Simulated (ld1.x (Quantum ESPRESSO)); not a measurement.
# Plane-wave convergence, TM potential for radium (Ra)

* Element: radium (Ra)
* Generator: ld1.x (Quantum ESPRESSO) 7.5
* Type: norm-conserving Troullier–Martins (Kleinman–Bylander form)
* Functional: PBE
* Relativity: scalar-relativistic
* Frozen core: [Rn]
* Valence charge: 2
* Reference configuration: 6d0 7s1 7p1
* Partial waves: 7s (bound): rc 3.50 bohr; 7p (bound): rc 3.70 bohr; 5f channel at -0.1 Ry: rc 3.90 bohr; 6d (bound, empty): rc 3.20 bohr
* Local potential: the d channel
* Core correction: a·sin(br)/r model core inside 3.00 bohr

The pseudo-atom Hamiltonian at the reference potential is diagonalised in spherical Bessel functions j_l(qr) that vanish at 20 bohr, with q² up to the cutoff. All-electron valence levels (Ry): 7s -0.2954, 7p -0.1185, 6d -0.1618.

Task: How do the lowest levels (Ry) of each channel move with the cutoff, and are there ghosts?

Result:

| cutoff (Ry) | s #1 | s #2 | s #3 | p #1 | p #2 | f #1 | d #1 | Σ f·Δε (mRy) |
| --- | --- | --- | --- | --- | --- | --- | --- | --- |
| 8 | -0.3712 | -0.2950 | -0.0266 | -0.1118 | 0.0295 | 0.0562 | -0.1617 | 7.1 |
| 10 | -0.3720 | -0.2951 | -0.0266 | -0.1143 | 0.0258 | 0.0557 | -0.1617 | 4.5 |
| 12 | -0.3742 | -0.2953 | -0.0266 | -0.1157 | 0.0230 | 0.0549 | -0.1617 | 2.9 |
| 15 | -0.3751 | -0.2954 | -0.0266 | -0.1171 | 0.0198 | 0.0539 | -0.1618 | 1.4 |
| 18 | -0.3752 | -0.2954 | -0.0266 | -0.1179 | 0.0177 | 0.0536 | -0.1618 | 0.6 |
| 21 | -0.3753 | -0.2954 | -0.0266 | -0.1183 | 0.0163 | 0.0536 | -0.1618 | 0.2 |
| 25 | -0.3754 | -0.2954 | -0.0266 | -0.1184 | 0.0160 | 0.0535 | -0.1618 | 0.0 |
| 400 | -0.3754 | -0.2954 | -0.0266 | -0.1185 | 0.0159 | 0.0535 | -0.1618 | 0.0 |

Result: ghost state, extra bound levels that the all-electron valence spectrum of the same l lacks: s at -5.1 eV (a true bound ghost makes a file unfit for plane-wave use); 10 mRy is reached at 8 Ry and 1 mRy at 18 Ry.

3 of 7 tests not solved or not reliable.

Cost: the run behind this took 2.4 s (wall time) on one thread (processor not recorded).
